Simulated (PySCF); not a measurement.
Gas-phase reaction: 4 CF₃Br + 2 C ⇌ 2 Br₂ + 3 C₂F₄

Energies from PySCF, thermal terms from the rigid-rotor harmonic-oscillator model, ideal gas at 1 bar. † marks an energy on the PBE0/def2-TZVP geometry and frequencies; other levels use their own. CCSD(T) freezes the core. Open shells (unrestricted): C (multiplicity 3); the rest are closed-shell singlets. Spin-orbit splitting is ignored; it lowers the true energy and changes the entropy of C. Br: all electrons, no relativistic terms. CCSD(T) isn't extrapolated to the basis-set limit.

```tsv
level	ΔH°(298 K), kJ
CCSD(T)/def2-SVP†	-714
CCSD(T)/def2-TZVPP†	…
M06-2X/def2-TZVP†	-801
PBE0/def2-QZVP†	-846
PBE0/def2-TZVP	…
```

Task: Some entries are withheld; supply them.

Result: 
- CCSD(T)/def2-TZVPP†, ΔH°(298 K), kJ: -719
- PBE0/def2-TZVP, ΔH°(298 K), kJ: -834
